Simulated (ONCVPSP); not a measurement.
**Pseudopotentials across the periodic table**

Generated with ld1.x 7.5 (TM, RRKJ, ultrasoft, PAW), atompaw 4.2 or ONCVPSP 4.0.1. The cutoff is in Ry: for ld1.x and atompaw files where the sum of valence levels is converged to 10 mRy in a Bessel basis, for ONCV files where the hardest occupied wave has 1 mHa per electron of residual kinetic energy. The error is the largest all-electron minus pseudo excitation energy over each file’s own test configurations (ionisations up to +4, promotions, holes and added fractions of an electron), all of which were solved. The labels leave out finer settings (local radius, basis sizes, second energies), which also bear on the numbers. Spin-polarised tests are not counted. The rows are a selection from randomly drawn settings: files with unsolved tests, undetermined cutoffs or missed reference levels are left out.

A true bound ghost makes a file unfit for plane-wave use even where its test errors are small: the radial tests pick states by their node count and pass the ghost by.

| element | potential | cutoff (Ry) | largest error (meV) | bound ghosts |
| --- | --- | --- | --- | --- |
| Ne | ONCV, PBEsol, scalar-relativistic, rc 0.65/1.05/0.95 (spd), local smoothed, core correction yes, reference 2s2 2p6, qcut 12.5/12/10, projectors 2/2/2 | 147 | +1045 | none |
| Cd | ONCV, PBE, fully relativistic, rc 1.65/1.50/1.80 (spd), local smoothed, core correction yes, reference 4s2 4p6 4d10 5s1 5p1, qcut 5.6/8.3/10.3, projectors 2/2/2 | 63 | -2.1 | none |
| W | ONCV, revPBE, scalar-relativistic, rc 1.85/1.65/2.05/2.25 (spdf), local smoothed, core correction yes, reference 5s2 5p6 5d4.5 6s1.5, qcut 5.7/9.5/8.2/4.4, projectors 2/2/2/2 | 55 | -111 | none |
| Os | ONCV, PW91, scalar-relativistic, rc 1.95/1.25/2.20/0.65 (spdf), local smoothed, core correction yes, reference 4f14 5s2 5p6 5d6.5 6s1.5, qcut 6.8/5.8/6.8/26.1, projectors 3/2/1/1 | 578 | -14 | s, p |
| Po | ONCV, PBEsol, scalar-relativistic, rc 1.80/2.15/1.30 (spd), local smoothed, core correction no, reference 5d10 6s2 6p2, qcut 3.6/3.1/8.2, projectors 3/1/2 | 56 | +32 | s, p |
| Po | ONCV, PBEsol, scalar-relativistic, rc 1.92/2.54/1.14 (spd), local smoothed, core correction yes, reference 5d10 6s2 6p4, qcut 3.1/3.5/7.6, projectors 2/2/3 | 70 | -55 | s, p |
| Fr | ONCV, PBEsol, fully relativistic, rc 2.80/3.20/4.00 (spd), local smoothed, core correction no, reference 6s2 6p6 6d0.5 7s0.5, qcut 3.9/4.4/2.1, projectors 2/3/1 | 11 | +1.0 | none |

Question: Fill in the row for S: ONCV, LDA (Perdew-Zunger), scalar-relativistic, rc 1.40/1.10 (sp), local smoothed, core correction yes, reference 3s2 3p3.5, qcut 4.9/6.7, projectors 2/1.

Answer: cutoff 250 Ry, largest error +6.6 meV, bound ghosts: none.

Question: Fill in the row for Ho: ONCV, PBE, scalar-relativistic, rc 2.35/1.95/2.10 (spd), local smoothed, core correction yes, reference 5s2 5p6 5d1 6s1.5 6p0.5, qcut 4.1/6.7/4, projectors 2/2/1.

Answer: cutoff 29 Ry, largest error +12 meV, bound ghosts: none.

Timing: 9 timed runs behind this took 1.9 to 11 s of wall time each (median 6.6 s), on one thread (processor not recorded).
